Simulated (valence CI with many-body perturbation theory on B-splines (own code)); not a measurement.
## E1 line list for Lr LXXII

Computed by relativistic CI+MBPT: four valence electrons over a frozen Dirac-Fock core [Ar] 3d10, radial functions for each j: 11 s, 11 p, 10 d, 8 f, 5 g, 2 h, with the one-electron correlation potential Σ1, the two-electron term Σ2, the three-electron term Σ3, Breit, model QED; selected CI, second order for the rest, scaled by the run's own slope (own B-spline code, finite nucleus).

The last digits are not significant, and no measured levels were compared; by estimate large intervals hold to a few tenths of a per cent, small ones and those within an open d or f shell to about a per cent. Among the levels kept, up to 620 cm⁻¹ of a level comes from second order outside the variational space, and about a tenth of that is noise between levels of different J, which matters for small intervals.

Lines 201 to 250 of 581 in falling wavelength, among levels below 2152.5 eV, chosen from the strongest by gf and those to the six lowest levels. Wavelengths and rates use the calculated energies. Electric multipoles are in the length gauge, E1 and E2 with the static RPA response of the core. Weak lines are less certain than strong ones. Lines between different terms over intervals too small for the method are left out, as are lines whose strength nearly cancels. Where a level lies close to another of its J and parity, the split of strength between their lines is uncertain. The highest levels of a list are the least certain.

Levels are named by their leading jj configuration (3d3/2^4 stands for four electrons in 3d with j = 3/2), which in mixed levels can hold well under half, so a name can repeat and another be missing. Letters in brackets count levels of one name in rising energy.

| λ vac (Å) | Upper | Lower | A (s⁻¹) | S (a.u.) |
| --- | --- | --- | --- | --- |
| 32.74 | (4s 4p1/2 4d5/2^2) J=2 [a] | (4s 4p1/2 4p3/2 4d5/2) J=1 [a] | 4.64e+11 | 4.02e-02 |
| 32.69 | (4s^2 4p3/2 4d5/2) J=2 | (4s^2 4p3/2^2) J=2 | 9.50e+11 | 8.19e-02 |
| 32.69 | (4s 4p1/2 4d3/2 4d5/2) J=3 [d] | (4s 4p1/2 4p3/2 4d3/2) J=3 [b] | 2.34e+11 | 2.83e-02 |
| 32.69 | (4s^2 4d5/2^2) J=2 | (4s^2 4p3/2 4d5/2) J=3 | 3.74e+11 | 3.22e-02 |
| 32.67 | (4s 4p1/2 4d3/2 4d5/2) J=1 [c] | (4s 4p1/2 4p3/2 4d3/2) J=1 [d] | 7.30e+11 | 3.77e-02 |
| 32.64 | (4s 4p1/2 4d3/2 4d5/2) J=4 [a] | (4s 4p1/2 4p3/2 4d3/2) J=3 [a] | 2.90e+11 | 4.49e-02 |
| 32.63 | (4s 4p1/2 4d5/2^2) J=0 | (4s 4p1/2 4p3/2 4d5/2) J=1 [b] | 1.59e+12 | 2.73e-02 |
| 32.61 | (4s 4p1/2 4d5/2^2) J=5 | (4s 4p1/2 4p3/2 4d5/2) J=4 [b] | 9.99e+11 | 1.88e-01 |
| 32.57 | (4s 4p1/2 4d5/2^2) J=4 [a] | (4s 4p1/2 4p3/2 4d5/2) J=3 [a] | 1.50e+12 | 2.30e-01 |
| 32.53 | (4s 4p1/2 4d3/2 4d5/2) J=2 [c] | (4s 4p1/2 4p3/2 4d3/2) J=2 [c] | 3.19e+11 | 2.71e-02 |
| 32.53 | (4s 4p1/2 4d3/2 4d5/2) J=2 [b] | (4s 4p1/2 4p3/2 4d3/2) J=2 [b] | 7.24e+11 | 6.15e-02 |
| 32.51 | (4s 4p1/2 4d5/2^2) J=1 [b] | (4s 4p1/2 4p3/2 4d5/2) J=2 [c] | 1.47e+12 | 7.48e-02 |
| 32.49 | (4s^2 4p1/2 4d5/2) J=2 | (4s^2 4p1/2 4p3/2) J=2 | 1.90e+11 | 1.60e-02 |
| 32.47 | (4s 4p1/2 4d3/2 4d5/2) J=3 [a] | (4s 4p1/2 4p3/2 4d3/2) J=2 [a] | 3.80e+11 | 4.49e-02 |
| 32.46 | (4s 4p1/2 4d3/2 4d5/2) J=4 [b] | (4s 4p1/2 4p3/2 4d3/2) J=4 | 1.97e+11 | 3.00e-02 |
| 32.42 | (4s 4p1/2 4p3/2 4d5/2) J=1 [c] | (4s 4p1/2 4p3/2^2) J=1 [b] | 2.60e+11 | 1.31e-02 |
| 32.41 | (4s 4p1/2 4p3/2 4d5/2) J=2 [a] | (4s 4p1/2 4p3/2^2) J=2 [a] | 9.21e+11 | 7.74e-02 |
| 32.39 | (4p1/2^2 4p3/2 4d5/2) J=1 | (4p1/2^2 4p3/2^2) J=0 | 1.18e+12 | 5.92e-02 |
| 32.38 | (4s 4p1/2 4d5/2^2) J=1 [b] | (4s 4p1/2 4p3/2 4d5/2) J=0 | 2.96e+11 | 1.49e-02 |
| 32.37 | (4s 4p1/2 4p3/2 4d5/2) J=3 [b] | (4s 4p1/2 4p3/2^2) J=3 | 8.92e+11 | 1.05e-01 |
| 32.37 | (4s 4p1/2 4p3/2 4d5/2) J=0 | (4s 4p1/2 4p3/2^2) J=1 [b] | 1.35e+12 | 2.26e-02 |
| 32.34 | (4s 4p1/2 4d3/2 4d5/2) J=2 [c] | (4s 4p1/2 4p3/2 4d3/2) J=1 [b] | 1.51e+11 | 1.26e-02 |
| 32.33 | (4s^2 4p1/2 4f5/2) J=2 | (4s^2 4p1/2 4d3/2) J=1 | 7.30e+11 | 6.09e-02 |
| 32.33 | (4s 4p1/2 4d5/2^2) J=1 [b] | (4s 4p1/2 4p3/2 4d5/2) J=1 [c] | 6.18e+11 | 3.09e-02 |
| 32.32 | (4s 4p1/2 4d5/2^2) J=2 [b] | (4s 4p1/2 4p3/2 4d5/2) J=1 [b] | 4.69e+11 | 3.91e-02 |
| 32.31 | (4s^2 4p1/2 4d5/2) J=3 | (4s^2 4p1/2 4p3/2) J=2 | 1.28e+12 | 1.49e-01 |
| 32.30 | (4s 4p1/2 4d3/2 4d5/2) J=1 [b] | (4s 4p1/2 4p3/2 4d3/2) J=2 [b] | 3.69e+11 | 1.84e-02 |
| 32.27 | (4s^2 4d3/2 4d5/2) J=2 | (4s^2 4p3/2 4d3/2) J=2 | 8.00e+11 | 6.63e-02 |
| 32.26 | (4s 4p1/2 4p3/2 4f5/2) J=2 [c] | (4s 4p1/2 4p3/2 4d3/2) J=1 [d] | 1.08e+12 | 8.92e-02 |
| 32.24 | (4s 4p1/2 4p3/2 4d5/2) J=2 [c] | (4s 4p1/2 4p3/2^2) J=1 [b] | 2.35e+11 | 1.94e-02 |
| 32.21 | (4s 4p1/2 4d5/2^2) J=4 [b] | (4s 4p1/2 4p3/2 4d5/2) J=4 [c] | 5.99e+11 | 8.89e-02 |
| 32.21 | (4s^2 4p3/2^2) J=2 | (4s 4p1/2^2 4p3/2) J=1 | 1.57e+10 | 1.29e-03 |
| 32.18 | (4s 4p1/2 4d3/2 4d5/2) J=2 [a] | (4s 4p1/2 4p3/2 4d3/2) J=2 [a] | 6.59e+11 | 5.42e-02 |
| 32.15 | (4s 4p1/2 4d5/2^2) J=3 [a] | (4s 4p1/2 4p3/2 4d5/2) J=2 [b] | 3.40e+11 | 3.90e-02 |
| 32.13 | (4s 4p1/2 4p3/2 4f5/2) J=1 [c] | (4s 4p1/2 4p3/2 4d3/2) J=0 [b] | 7.66e+11 | 3.76e-02 |
| 32.13 | (4s 4p1/2^2 4d5/2) J=3 | (4s 4p1/2^2 4p3/2) J=2 | 1.22e+12 | 1.39e-01 |
| 32.09 | (4s 4p1/2 4d3/2 4d5/2) J=2 [a] | (4s 4p1/2 4p3/2 4d3/2) J=1 [a] | 4.35e+11 | 3.55e-02 |
| 32.09 | (4s 4p1/2 4p3/2 4d5/2) J=1 [c] | (4s 4p1/2 4p3/2^2) J=1 [a] | 1.29e+12 | 6.31e-02 |
| 32.09 | (4s^2 4d3/2 4f5/2) J=2 | (4s^2 4d3/2^2) J=2 | 5.24e+11 | 4.27e-02 |
| 32.03 | (4s 4p1/2 4p3/2 4d5/2) J=4 [b] | (4s 4p1/2 4p3/2^2) J=3 | 8.22e+11 | 1.20e-01 |
| 32.03 | (4s^2 4d5/2^2) J=0 | (4s^2 4p3/2 4d5/2) J=1 | 3.15e+12 | 5.10e-02 |
| 32.02 | (4s 4p1/2 4d5/2^2) J=2 [a] | (4s 4p1/2 4p3/2 4d5/2) J=3 [a] | 3.15e+11 | 2.55e-02 |
| 32.00 | (4s 4p1/2 4p3/2 4d5/2) J=2 [c] | (4s 4p1/2 4p3/2^2) J=2 [b] | 2.78e+11 | 2.24e-02 |
| 32.00 | (4s 4p1/2 4d5/2^2) J=3 [a] | (4s 4p1/2 4p3/2 4d5/2) J=4 [b] | 1.57e+11 | 1.78e-02 |
| 31.97 | (4s^2 4d3/2 4d5/2) J=1 | (4s^2 4p3/2 4d3/2) J=1 | 8.42e+11 | 4.07e-02 |
| 31.96 | (4s 4p1/2 4d3/2 4d5/2) J=3 [e] | (4s 4p1/2 4p3/2 4d3/2) J=2 [c] | 2.87e+11 | 3.23e-02 |
| 31.96 | (4s^2 4p3/2 4d5/2) J=1 | (4s^2 4p3/2^2) J=0 | 1.55e+12 | 7.50e-02 |
| 31.96 | (4s^2 4d3/2 4d5/2) J=1 | (4s^2 4p3/2 4d3/2) J=0 | 5.99e+11 | 2.90e-02 |
| 31.95 | (4s^2 4p1/2 4d5/2) J=2 | (4s^2 4p1/2 4p3/2) J=1 | 1.40e+12 | 1.13e-01 |
| 31.94 | (4s 4p1/2 4d3/2 4d5/2) J=2 [d] | (4s 4p1/2 4p3/2 4d3/2) J=1 [c] | 4.89e+11 | 3.93e-02 |

Time and hardware: a run of the calculation behind this took 2.3 min of wall time on one thread of Arm Neoverse V2. The host was shared with other jobs, which can slow a run.
